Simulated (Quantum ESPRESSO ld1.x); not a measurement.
Results of a calculation; reference values are marked as such.
The aim is neutral einsteinium in [Rn] 5f11 7s2. What will ld1.x (Quantum ESPRESSO 7.5) do with this input?

```
 &input
    zed=99.0,
    iswitch=1,
    rel=1,
    lsd=1,
    dft='PZ',
    config='[Rn] 5f11 7s',
    prefix='ld1',
    max_out_wfc=37,
    file_charge='ld1.rho',
 /
```

Answer. Refused. The program stops in el_config with "no occupancy field?": each term needs its occupation.

Output (excerpt):

```
     Program LD1 v.7.5 starts

 %%%%%%%%%%%%%%%%%%%%%%%%%%%%%%%%%%%%%%%%%%%%%%%%%%%%%%%%%%%%%%%%%%%%%%%%%%%%%%
     Error in routine el_config (17):
     no occupancy field?
 %%%%%%%%%%%%%%%%%%%%%%%%%%%%%%%%%%%%%%%%%%%%%%%%%%%%%%%%%%%%%%%%%%%%%%%%%%%%%%

     stopping ...
```

Run on one thread of a shared host, so times are rough (Intel(R) Xeon(R) Processor @ 2.60GHz): 0.46 s of CPU time, 0.49 s wall.
